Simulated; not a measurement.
Computed with an electronic-structure code on PBE0-D4/def2-TZVP structures; ΔE is electronic, products minus reactants. CCSD(T)/CBS is the MP2 limit (def2-TZVPP, def2-QZVPP) plus CCSD(T) − MP2 in def2-TZVPP, frozen cores. This one scheme is used for every species. DFT in def2-TZVPP. HSE06 is defined as in plane-wave codes. Each species was taken in one conformer, which may not be the lowest.

Consider the formal exchange of groups at the Si–N bond: `N[SiH2][SiH2]F` + ethylene → `C=C[SiH2][SiH2]F` + NH₃.

`N[SiH2][SiH2]F`:

```xyz
10

N     0.315    1.749   -0.089
Si    0.744    0.184    0.488
Si   -0.908   -1.318   -0.232
F    -1.090   -1.159   -1.826
H     0.056    1.863   -1.056
H     0.808    2.562    0.245
H     2.084   -0.327    0.062
H     0.758    0.220    1.977
H    -0.537   -2.732    0.041
H    -2.230   -1.043    0.390
```

`C=C`:

Cartesian coordinates in Å:
```
C -0.019 -0.398 -0.528
C 0.019 0.398 0.528
H 0.885 -0.720 -1.032
H -0.958 -0.762 -0.933
H -0.885 0.720 1.032
H 0.958 0.762 0.933
```

`C=C[SiH2][SiH2]F`:

```xyz
12

C     1.276   -0.198    1.966
C     0.468   -0.755    1.067
Si   -0.906    0.165    0.214
Si   -0.458    0.385   -2.079
F    -0.258   -1.077   -2.722
H     1.161    0.836    2.277
H     2.086   -0.752    2.433
H     0.636   -1.796    0.796
H    -2.207   -0.542    0.379
H    -1.020    1.533    0.796
H     0.793    1.152   -2.318
H    -1.571    1.048   -2.809
```

NH₃:

```xyz
4

N    -0.104    0.106   -0.239
H    -0.385    0.651    0.567
H    -0.420   -0.843   -0.082
H     0.909    0.085   -0.245
```

(1) Is it downhill or uphill in electronic energy at CCSD(T)/CBS, and by how much? (Best estimate.)

(2) What do these levels give: PBE0-D4, HSE06-D4, BLYP, RPA@PBE/def2-TZVPP, HF/def2-SVP, CCSD(T)/def2-SVP? (An estimate is asked.)

Largest T1 diagnostic among the species: 0.012.

Answers

(1) The calculation gave: Uphill: ΔE = +36.9 kJ/mol.

(2) The program gave: PBE0-D4 33.2, HSE06-D4 33.0, BLYP 39.9, RPA@PBE/def2-TZVPP 36.0, HF/def2-SVP 47.3, CCSD(T)/def2-SVP 35.1 kJ/mol.

The D4 term adds −3.7 kJ/mol with B3LYP and −2.3 kJ/mol with PBE0; it sums over pairs of atoms, weighted by their polarisabilities, and B3LYP, whose exchange is more repulsive, gets the larger term. Leaving LDA and LC-ωPBE aside and taking each functional with its dispersion term where it has one, the values, not all of them listed here, spread over 14.0 kJ/mol, from revPBE-D4 to CAM-B3LYP-D4.

B3LYP here is the variant with VWN-RPA as its local correlation; programs differ in this.

Wall times of runs on species here (4 to 12 atoms): LC-wPBE/def2-TZVPP single point (3 runs), 0.65 to 3.7 s each on 2 threads; PBE-D4/def2-TZVPP single point (4 runs), 0.65 to 3.8 s each on 2 to 4 threads; CCSD(T)/def2-SVP single point (4 runs), 0.35 to 7 s each on 2 to 4 threads; CCSD(T)/def2-QZVPP single point (2 runs), 7 to 10 s each on 2 threads, plus one NVIDIA H100 GPU for one of the runs; MP2/def2-QZVPP single point (2 runs), 28 to 32 s each on 2 to 4 threads; PBE0-D4/def2-TZVP vibrational analysis (4 runs), 7.5 s to 3.4 min each on 2 to 4 threads. They ran on AMD EPYC 7R13 or Arm Neoverse V1. The hosts and some GPUs were shared, so the times are rough. The program was a development build.
